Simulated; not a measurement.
Total energies of Si₄₇H₅₀, a nanocrystal cut from cubic silicon from the program at PBE-D4/def2-SVP, gas phase (1 Eh = 27.2114 eV = 2625.5 kJ/mol). The reference geometry is relaxed at r2SCAN-D4/def2-SVP.

```csv
state,geometry,energy (Eh)
charge 0 singlet,reference,-13626.12536
charge 1 doublet,reference,-13625.86647
charge -1 doublet,reference,-13626.18165
free Si atom (triplet),–,-289.12416
free H atom (doublet),–,-0.49863
```

Single mean-field runs in def2-SVP are fitted with def2-universal-jkfit.

Problem. Work out the vertical ionisation energy to the doublet.

Solution. E(charge 1 doublet) − E(charge 0 singlet) = -13625.86647 − (-13626.12536) = 0.25889 Eh = 7.04 eV. For comparison, −ε of the highest occupied level is 5.81 eV at this level, 1.23 eV less.

Problem. Work out the vertical electron affinity, to the doublet.

Solution. E(charge 0 singlet) − E(charge -1 doublet) = -13626.12536 − (-13626.18165) = 0.05629 Eh = 1.53 eV. The basis lacks diffuse functions, which makes affinities too small.

Problem. Give the fundamental gap IE − EA, the Mulliken electronegativity (IE + EA)/2 and the hardness (IE − EA)/2.

Solution. From the values in Eh: IE − EA = 0.25889 − 0.05629 = 0.20260 Eh = 5.51 eV; (IE + EA)/2 = 4.29 eV; (IE − EA)/2 = 2.76 eV. The HOMO–LUMO gap of the same run is 3.25 eV, 2.26 eV smaller than the fundamental gap.

Problem. What is the binding energy per atom against free atoms?

Solution. Atoms: 47 × (-289.12416) + 50 × (-0.49863) = -13613.76702 Eh. Binding: -13613.76702 − (-13626.12536) = 12.35834 Eh = 336.29 eV, or 3.47 eV for each of 97 atoms (no zero-point energy, no counterpoise term).

At PBE-D4/def2-SVP the gap within one spin of the charge 1 doublet nearly closes, so an electron or hole may be smeared out by delocalisation error. At PBE-D4/def2-SVP the gap within one spin of the charge -1 doublet nearly closes, so an electron or hole may be smeared out by delocalisation error.

Run times: 3 timed runs behind this (PBE-D4/def2-SVP single point; inputs of 97 atoms) needed 7 to 20 s of wall time each, on one NVIDIA H100 GPU, with 11 threads of AMD EPYC 7R13. Launch command: `dft run in.yaml --threads 11 --pin off --events-out ev --progress --plain --max-ram 166912MiB --backend cuda --devices 0, --max-vram 75GiB`. The hosts were shared with other jobs. The program was a development build.
